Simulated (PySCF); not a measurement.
**Finite-field polarisability of O²⁺ (oxygen, charge +2)**

[He] 2s2 2p2, high-spin 3P determinant. All numbers are calculated (PySCF 2.14, scalar relativity by spin-free X2C-1e, in aug-cc-pVTZ-DK (5s4p3d2f, 46 functions)). Frozen: 1s2. Energy changes in a uniform field (μhartree):

```json
{"axis": "x", "F (au)": "0.01", "HF": "-95.492", "MP2": "-87.885", "CCSD": "-87.381", "CCSD(T)": "-87.382"}
{"axis": "x", "F (au)": "0.02", "HF": "-381.948", "MP2": "-351.579", "CCSD": "-349.539", "CCSD(T)": "-349.539"}
{"axis": "y", "F (au)": "0.011", "HF": "-105.003", "MP2": "-100.231", "CCSD": "-98.630", "CCSD(T)": "-98.596"}
{"axis": "y", "F (au)": "0.022", "HF": "-419.994", "MP2": "-400.931", "CCSD": "-394.526", "CCSD(T)": "-394.389"}
```

By symmetry the remaining axis equals y.

Derive α along x at CCSD(T) from the two fields.

With ΔE = −αF²/2 − γF⁴/24, α = −(16 ΔE(F) − ΔE(2F))/(6F²) = 1.748 bohr³.

And the mean polarisability at each level?

The components xx, yy, zz at CCSD(T) are 1.748, 1.630, 1.630, the third axis being equal by symmetry to one of the two computed. Means: HF 1.794, MP2 1.690, CCSD 1.669, CCSD(T) 1.669 bohr³.
